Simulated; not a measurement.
Problem. All-electron calculation, non-relativistic Kohn-Sham, PBEsol, spin-polarised, spherical densities, point nucleus; open shells are filled with parallel spins first (spin-orbit coupling, left out, can overturn this in heavy ions). Program: a radial shooting solver on a logarithmic mesh with Libxc functionals. Each species is in its NIST ground configuration. Rank U, Pb, Bi, Ra, At, Ac, Rn, Tl, Fr, Th, Po, Pa by mean radius of the outermost orbital (bohr), largest first.

Solution. Fr 6.03, Ra 5.20, Ac 4.91, Pa 4.82, U 4.78, Th 4.73, Tl 3.80, Pb 3.36, Bi 3.06, Po 2.89, At 2.69, Rn 2.53.

Cost: 24 timed runs behind this took 0.3 to 0.36 s of wall time each (median 0.34 s), on one thread (processor not recorded).
